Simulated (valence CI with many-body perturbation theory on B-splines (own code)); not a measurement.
**E1 line list for Hs102+**

Calculated by valence CI with perturbative core correlation (CI+MBPT): four valence electrons over a frozen Dirac-Fock core [He], radial functions for each j: 11 s, 11 p, 10 d, 8 f, 5 g, 2 h, with the one-electron correlation potential Σ1 (screened to all orders), the two-electron term Σ2, the three-electron term Σ3, Breit, model QED; selected single and double excitations, second order for the rest, scaled by the run's own slope (own B-spline code, finite nucleus).

The last digits are not significant, and no measured levels were compared; by estimate large intervals hold to a few tenths of a per cent, small ones and those within an open d or f shell to about a per cent. Among the levels kept, up to 1400 cm⁻¹ of a level comes from second order outside the variational space, and about a tenth of that is noise between levels of different J, which matters for small intervals.

Lines 201 to 250 of 600 in falling wavelength, among levels below 41026 eV, chosen from the strongest by gf and those to the six lowest levels. Wavelengths and rates use the calculated energies. Electric multipoles are in the length gauge, E1 and E2 with the static RPA response of the core. Weak lines are less certain than strong ones. Lines between different terms over intervals too small for the method are left out, as are lines whose strength nearly cancels. The highest levels of a list are the least certain.

Levels are named by their leading jj configuration (3d3/2^4 stands for four electrons in 3d with j = 3/2), which in mixed levels can hold well under half, so a name can repeat and another be missing. Letters in brackets count levels of one name in rising energy.

```csv
λ vac (Å),Upper,Lower,A (s⁻¹),S (a.u.) with core polarisation,S without
3.020,(2s^2 2p1/2 5p1/2) J=0,(2s^2 2p1/2 4s) J=1,1.17e+14,1.58e-03,1.58e-03
1.986,(2s^2 2p1/2 4p1/2) J=1,(2s^2 2p1/2 3d3/2) J=1,3.09e+13,3.58e-04,3.58e-04
1.979,(2s 2p1/2^2 4p1/2) J=1,(2s 2p1/2^2 3d3/2) J=2,1.49e+14,1.70e-03,1.70e-03
1.979,(2s 2p1/2^2 4p1/2) J=0,(2s 2p1/2^2 3d3/2) J=1,1.80e+14,6.88e-04,6.88e-04
1.978,(2s 2p1/2^2 4p1/2) J=1,(2s 2p1/2^2 3d3/2) J=1,3.02e+13,3.46e-04,3.46e-04
1.977,(2s^2 2p1/2 4p1/2) J=1,(2s^2 2p1/2 3d3/2) J=2,1.50e+14,1.71e-03,1.71e-03
1.976,(2s^2 2p1/2 4p1/2) J=0,(2s^2 2p1/2 3d3/2) J=1,1.75e+14,6.66e-04,6.66e-04
1.969,(2s 2p1/2^2 4s) J=1,(2s 2p1/2^2 3p3/2) J=1,6.15e+13,6.95e-04,6.95e-04
1.968,(2s 2p1/2 2p3/2 3s) J=1 [a],(2s 2p1/2^2 3p3/2) J=2,8.42e+13,9.51e-04,9.51e-04
1.964,(2s^2 2p1/2 4s) J=0,(2s^2 2p1/2 3p3/2) J=1,4.76e+14,1.78e-03,1.78e-03
1.964,(2s 2p1/2^2 4s) J=1,(2s 2p1/2^2 3p3/2) J=2,3.07e+14,3.45e-03,3.45e-03
1.964,(2s^2 2p1/2 4s) J=1,(2s^2 2p1/2 3p3/2) J=1,7.88e+13,8.84e-04,8.84e-04
1.963,(2s 2p1/2^2 4s) J=0,(2s 2p1/2^2 3p3/2) J=1,4.72e+14,1.76e-03,1.76e-03
1.963,(2s^2 2p1/2 4s) J=1,(2s^2 2p1/2 3p3/2) J=2,3.97e+14,4.44e-03,4.44e-03
1.822,(2s 2p1/2^2 4p3/2) J=1,(2s 2p1/2^2 3d5/2) J=2,6.64e+13,5.95e-04,5.95e-04
1.819,(2s^2 2p1/2 4p3/2) J=1,(2s^2 2p1/2 3d5/2) J=2,6.66e+13,5.93e-04,5.93e-04
1.819,(2s^2 2p1/2 4p3/2) J=2,(2s^2 2p1/2 3d5/2) J=3,6.17e+13,9.16e-04,9.16e-04
1.817,(2s 2p1/2^2 4p3/2) J=2,(2s 2p1/2^2 3d5/2) J=3,6.05e+13,8.96e-04,8.95e-04
1.746,(2s 2p1/2^2 4f5/2) J=2,(2s 2p1/2^2 3d5/2) J=2,8.79e+13,1.15e-03,1.15e-03
1.741,(2s^2 2p1/2 4f5/2) J=3,(2s^2 2p1/2 3d5/2) J=3,9.47e+13,1.72e-03,1.72e-03
1.740,(2s^2 2p1/2 4f5/2) J=2,(2s^2 2p1/2 3d5/2) J=2,9.23e+13,1.20e-03,1.20e-03
1.740,(2s 2p1/2^2 4f5/2) J=3,(2s 2p1/2^2 3d5/2) J=3,9.59e+13,1.75e-03,1.75e-03
1.718,(2s 2p1/2^2 4f7/2) J=3,(2s 2p1/2^2 3d5/2) J=2,1.46e+15,2.57e-02,2.57e-02
1.714,(2s^2 2p1/2 4f7/2) J=4,(2s^2 2p1/2 3d5/2) J=3,1.53e+15,3.42e-02,3.42e-02
1.714,(2s^2 2p1/2 4f7/2) J=3,(2s^2 2p1/2 3d5/2) J=2,1.45e+15,2.52e-02,2.52e-02
1.713,(2s^2 2p1/2 4f7/2) J=3,(2s^2 2p1/2 3d5/2) J=3,7.37e+13,1.28e-03,1.28e-03
1.713,(2s 2p1/2^2 4f7/2) J=4,(2s 2p1/2^2 3d5/2) J=3,1.54e+15,3.43e-02,3.43e-02
1.713,(2s 2p1/2^2 4f7/2) J=3,(2s 2p1/2^2 3d5/2) J=3,7.46e+13,1.30e-03,1.30e-03
1.647,(2s 2p1/2^2 4d3/2) J=1,(2s 2p1/2^2 3p3/2) J=1,1.20e+14,7.93e-04,7.93e-04
1.643,(2s 2p1/2^2 4d3/2) J=2,(2s 2p1/2^2 3p3/2) J=2,1.33e+14,1.45e-03,1.45e-03
1.643,(2s^2 2p1/2 4d3/2) J=2,(2s^2 2p1/2 3p3/2) J=2,1.29e+14,1.42e-03,1.42e-03
1.641,(2s^2 2p1/2 4d3/2) J=1,(2s^2 2p1/2 3p3/2) J=1,1.19e+14,7.80e-04,7.80e-04
1.613,(2s^2 2p1/2 4f5/2) J=2,(2s^2 2p1/2 3d3/2) J=1,1.38e+15,1.43e-02,1.43e-02
1.611,(2s 2p1/2^2 4f5/2) J=3,(2s 2p1/2^2 3d3/2) J=2,1.54e+15,2.22e-02,2.22e-02
1.611,(2s 2p1/2^2 4f5/2) J=2,(2s 2p1/2^2 3d3/2) J=2,1.64e+14,1.69e-03,1.69e-03
1.610,(2s 2p1/2^2 4f5/2) J=2,(2s 2p1/2^2 3d3/2) J=1,1.40e+15,1.44e-02,1.44e-02
1.608,(2s^2 2p1/2 4f5/2) J=3,(2s^2 2p1/2 3d3/2) J=2,1.54e+15,2.21e-02,2.21e-02
1.607,(2s^2 2p1/2 4f5/2) J=2,(2s^2 2p1/2 3d3/2) J=2,1.55e+14,1.59e-03,1.59e-03
1.593,(2s 2p1/2^2 4d5/2) J=2,(2s 2p1/2^2 3p3/2) J=1,6.91e+14,6.90e-03,6.90e-03
1.592,(2s 2p1/2^2 4d5/2) J=3,(2s 2p1/2^2 3p3/2) J=2,7.63e+14,1.06e-02,1.06e-02
1.590,(2s^2 2p1/2 4d5/2) J=2,(2s^2 2p1/2 3p3/2) J=1,6.90e+14,6.85e-03,6.85e-03
1.590,(2s 2p1/2^2 4d5/2) J=2,(2s 2p1/2^2 3p3/2) J=2,7.27e+13,7.21e-04,7.21e-04
1.590,(2s^2 2p1/2 4d5/2) J=2,(2s^2 2p1/2 3p3/2) J=2,7.73e+13,7.66e-04,7.66e-04
1.590,(2s^2 2p1/2 4d5/2) J=3,(2s^2 2p1/2 3p3/2) J=2,7.70e+14,1.07e-02,1.07e-02
1.447,(2s^2 2p3/2^2) J=2,(2s 2p1/2^2 2p3/2) J=1,3.24e+12,2.42e-05,2.43e-05
1.428,(2s^2 2p3/2^2) J=0,(2s 2p1/2^2 2p3/2) J=1,6.89e+12,9.91e-06,9.91e-06
1.421,(2s^2 2p3/2^2) J=2,(2s 2p1/2^2 2p3/2) J=2,3.42e+12,2.42e-05,2.42e-05
1.371,(2s 2p1/2^2 4s) J=1,(2s 2p1/2^2 3p1/2) J=1,6.12e+13,2.33e-04,2.33e-04
1.367,(2s^2 2p1/2 4s) J=1,(2s^2 2p1/2 3p1/2) J=1,8.05e+13,3.05e-04,3.05e-04
1.349,(2s 2p1/2^2 4p1/2) J=1,(2s 2p1/2^2 3s) J=0,1.88e+14,6.83e-04,6.82e-04
```

Run time: a run of the calculation behind this took 1.7 min of wall time on one thread of Arm Neoverse V2. The host was shared, so the time is rough.
